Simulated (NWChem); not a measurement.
# C$_{2}$H$_{5}$AlFN; SMILES of its parts C(#N)C.[AlH2][F]

```xyz
10

Al    -0.5802     1.5244     0.0002
H     -1.3504     1.6594    -1.3906
H     -1.3495     1.6588     1.3915
F      1.0216     2.0537     0.0000
C      0.2649    -3.0412     0.0005
C     -0.0051    -1.6212    -0.0005
N     -0.2164    -0.4897    -0.0007
H      0.4249    -3.3882     1.0315
H      1.1664    -3.2457    -0.5946
H     -0.5871    -3.5817    -0.4362
```
Atoms are numbered in this order, from 1.

All runs: NWChem. Medium grid unless said otherwise, to which SCAN and Minnesota functionals are sensitive. Coordinates come from a PBE0/def2-SVP optimisation.

Order these by “highest occupied level (eV)”, lowest first: N12/def2-SVP; M05-2X/def2-SVP; B3LYP/def2-SVP; LC-BLYP (range parameter 0.33 per bohr)/def2-SVP; SCAN/def2-SVP.

LC-BLYP (range parameter 0.33 per bohr)/def2-SVP (-9.39), M05-2X/def2-SVP (-8.41), B3LYP/def2-SVP (-6.94), SCAN/def2-SVP (-6.16), N12/def2-SVP (-5.69)
